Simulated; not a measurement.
Hf III, 70 electrons, occupied as [Kr] 4d10 4f14 5s1.5 5p6 5d2 6s0.5 (fractional occupations, a model configuration). Calculated with a radial shooting solver on a logarithmic mesh with Libxc functionals: non-relativistic Kohn-Sham, PBEsol, spin-polarised, spherical densities, point nucleus; open shells are filled with parallel spins first (spin-orbit coupling, left out, can overturn this in heavy ions); relativity is left out, which matters for an element this heavy.

Normalised radial functions P(r) = r R(r), r in bohr:

```
   r/bohr * 5s down, o 5p down, + 4f down (the largest magnitude, 1.24, reaches the edge; | marks zero, & curves that meet)
0.0008106                             &*
 0.001107                             &*
 0.001513                             &*
  0.00205                             &*
 0.002801                             & *
 0.003796                             & *
 0.005186                             &  *
 0.007085                             +o *
 0.009602                             +o  *
  0.01312                             + o*
  0.01778                             +  &
  0.02429                             +*  o
  0.03318                           * +    o
  0.04497                        *    +    o
  0.06143                       *     |+  o
  0.08326                          *  |o+
   0.1137                         o   |  *+
   0.1554                      o      |       *+
   0.2106                         o   |     *        +
   0.2877                         *   |    o                +
   0.3899                 *           |          o               +
   0.5327                       *     |     o                    +
   0.7278                     o       |          *          +
   0.9863          o                  |              +      *
    1.347        o                    |       +            *
    1.826               o             |   +      *
    2.495                       o     |+  *
    3.408                            o+*
    4.619                             &
    6.311                             &
    8.552                             &
    11.68                             &
```

5s down: eigenvalue -72.116 eV, 4 radial nodes at r = 0.0268, 0.101, 0.257, 0.602 bohr, <r> = 1.23 bohr, 90 % of the charge inside 1.77 bohr. 5p down: eigenvalue -49.874 eV, 3 radial nodes at r = 0.0867, 0.248, 0.619 bohr, <r> = 1.37 bohr, 90 % of the charge inside 2.00 bohr. 4f down: eigenvalue -41.148 eV, 0 radial nodes, <r> = 0.646 bohr, 90 % of the charge inside 1.08 bohr.

Time and hardware: the calculation behind this took 0.31 s (wall time) on one thread (processor not recorded).
